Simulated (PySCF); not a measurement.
NICS in isomers of C6H8ClNS.

NICS = −σ at a ghost point: NICS(0) at the centroid of the ring atoms, NICS(1) 1 Å to either side along the normal of their mean plane, zz for the tensor component along that normal. Level: GIAO PBE0/pcSseg-1 (PySCF, non-relativistic, gas phase) on the GFN2-xTB geometries, one conformer each. Atom numbers follow the mapped SMILES.

Problem. Order these rings by mean NICS(1)zz, lowest (most negative) first (ppm).
A. ring C5–C6–N7–S8–C9 in `[CH3:1][C@H:2]([Cl:3])[CH2:4][c:5]1[cH:6][n:7][s:8][cH:9]1`
B. ring C4–C5–S6–C7–C8 in `[CH3:1][N:2]([CH3:3])[c:4]1[cH:5][s:6][cH:7][c:8]1[Cl:9]`
C. ring C3–S4–N5–C6–C8 in `[CH3:1][CH2:2][c:3]1[s:4][n:5][c:6]([CH3:7])[c:8]1[Cl:9]`

Solution. A (-29.8), C (-25.0), B (-22.6).

```json
{"SMILES": "C[C@H](Cl)Cc1cnsc1", "ring": "5-membered ring with N and S; formal bonds all aromatic", "NICS(0)": "-13.0", "NICS(1)": "-12.1", "NICS(1)zz": "-29.8", "HOMA": "–", "rms pucker (Å)": "0.00", "ring atoms with four or more neighbours": "0"}
{"SMILES": "CCc1snc(C)c1Cl", "ring": "5-membered ring with N and S; formal bonds all aromatic", "NICS(0)": "-12.0", "NICS(1)": "-11.1", "NICS(1)zz": "-25.0", "HOMA": "–", "rms pucker (Å)": "0.00", "ring atoms with four or more neighbours": "0"}
{"SMILES": "CN(C)c1cscc1Cl", "ring": "5-membered ring with S; formal bonds all aromatic", "NICS(0)": "-13.5", "NICS(1)": "-10.4", "NICS(1)zz": "-22.6", "HOMA": "0.76", "rms pucker (Å)": "0.01", "ring atoms with four or more neighbours": "0"}
```

NICS(0) gives another order. The isotropic NICS(1) gives the same order. HOMA uses Krygowski's 1993 parameters; it is left out where a ring has a four-coordinate atom, a triple bond, no multiple bond or a kind of bond without parameters. NICS(1) and NICS(1)zz are means over the two faces.

Time and hardware: 3 timed runs behind this (PBE0/pcSseg-1 NMR shielding; inputs of 17 atoms) took 46 to 73 s of wall time each, on one thread of Arm Neoverse V1 or Intel Xeon Platinum 8259CL. The machines were shared with other jobs, which can slow a run.
